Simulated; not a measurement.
Energy profile

The step: CH₃F₃OSi ([CH3][O][Si]([F])([F])[F]) → SiHF₃ ([F][SiH]([F])[F]) + CH₂O ([CH2][O]); bonds formed: Si1–H4; bonds broken: Si1–O2, C3–H4 (atoms numbered as in the saddle structure below).

```
9
angstrom
Si -0.9257 0.2723 -0.0238
O 0.2853 -1.3305 -0.1919
C 1.2195 -0.5112 0.0074
H 0.4699 0.9114 0.2381
F -1.6197 -0.5172 1.1475
F -1.3379 -0.0065 -1.5175
F -1.6044 1.7078 0.1806
H 1.7127 -0.4351 0.9906
H 1.8002 -0.0910 -0.8309
```

Electronic energies by CCSD(T) at an estimated basis limit (MP2 extrapolated from triple and quadruple zeta, plus CCSD(T) − MP2 in triple zeta), on PBE0-D4/def2-TZVP structures; CH3F3OSi, closed shell; no counterpoise correction. Computed with an electronic-structure code (basis: def2-TZVPP and def2-QZVPP); correlated methods freeze the cores. Extrapolation: Hartree–Fock as exp(−7.88 √X), correlation as X^−2.97.

Q: Give the profile in eV, counted from the start structure. (An estimate is asked for; the value comes from the calculation.)

A: Computed:
```json
{"point": "start structure", "eV": "0.000"}
{"point": "saddle", "eV": "3.757"}
{"point": "end structure", "eV": "2.078"}
{"point": "separated: SiHF3 (linked as [F][SiH]([F])[F]; Si1, H4, F5, F6, F7; singlet) + CH2O (linked as [CH2][O]; O2, C3, H8, H9; singlet)", "eV": "2.279"}
```

The T1 diagnostic stays at or below 0.016.

For scale, one of the runs: CCSD(T)/def2-TZVPP, 239 basis functions, launched by `dft run in.yaml --threads 8 --pin off --events-out ev --progress --plain --max-ram 19148MiB`. The run took 89 s on 8 CPU threads of an Intel Xeon Platinum 8488C (shared host), with 5.1 GiB of host memory at its peak.
